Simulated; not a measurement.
Values are calculated unless marked as measured or tabulated.
Initial-state core-level shifts of the fermium ion Fm3+ when its valence configuration changes from [Rn] 5f11. Level of theory: Dirac Kohn-Sham, PBEsol, spin-unpolarised, spherical densities, point nucleus; open shells fill j = l - 1/2 first (a radial shooting solver on a logarithmic mesh with Libxc functionals). Shifts are changes of the shell-averaged eigenvalues in eV (positive: less bound).

| valence | 3d | 5p | 6s | 6p |
|---|---|---|---|---|
| 5f10 7s1 | -8.447 | -8.136 | -6.038 | -4.939 |
| 5f9 7s1 7p1 | -18.485 | -17.702 | -13.150 | -10.822 |
| 5f10.5 6d0.5 | -3.047 | -2.919 | -1.906 | -1.467 |
| 5f9 6d2 | -12.719 | -12.027 | -7.609 | -5.804 |
| 5f10 7p1 | -9.433 | -9.123 | -7.020 | -5.861 |
| 5f10.5 7s0.5 | -4.139 | -4.002 | -2.997 | -2.458 |
| 5f9 7p2 | -19.435 | -18.650 | -14.079 | -11.690 |
| 5f8 7s2 7p1 | -28.104 | -26.671 | -19.360 | -15.817 |
| 5f9 7s2 | -17.523 | -16.742 | -12.208 | -9.938 |

Time and hardware: 10 timed runs behind this took 0.24 to 0.38 s of wall time each (median 0.29 s), on one thread (processor not recorded).
